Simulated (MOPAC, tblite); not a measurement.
Intermolecular potential of C6F6 ··· F- (SMILES Fc1c(F)c(F)c(F)c(F)c1F and [F-]) (charge -1). Monomers: optimised at B3LYP-D3(BJ) (def2-TZVP), held rigid. Orientation: lowest of the rigid-body minima from ten starts at GFN2-xTB (searched outside a hard wall at short contacts). The monomers approach along the line of their centres of mass (distance R); nothing else relaxes. The shortest distances reach bonding range, where SAPT0 and rigid monomers are unreliable. The table gives interaction energies.

| R / Å | A | B | C |
|---|---|---|---|
| 1.98 | -9.16 | -5.38 | -8.16 |
| 2.17 | -14.28 | -15.70 | -28.73 |
| 2.38 | -15.28 | -20.94 | -39.03 |
| 2.56 | -14.46 | -22.22 | -41.11 |
| 2.75 | -13.05 | -21.27 | -39.77 |
| 2.95 | -11.60 | -19.05 | -36.82 |
| 3.29 | -9.45 | -14.89 | -31.77 |
| 3.52 | -8.08 | -12.20 | — |
| 4.10 | -5.21 | -7.59 | -26.78 |
| 4.77 | -3.17 | -4.92 | — |
| 5.78 | -1.66 | -2.71 | — |
| 7.03 | -0.85 | -1.45 | -27.64 |

Energies in kcal/mol.

Which curve belongs to which method? The methods are GFN2-xTB in tblite; PM3, restricted, heats of formation in MOPAC; PM6, restricted, heats of formation (MOPAC 23.2.5).

A is PM6; B is PM3; C is GFN2-xTB.

A dash means that the run gave no value there, or that the column was ended at a point which the program doubted or which failed a test of continuity chosen for this set; such a test can also cut sound points.
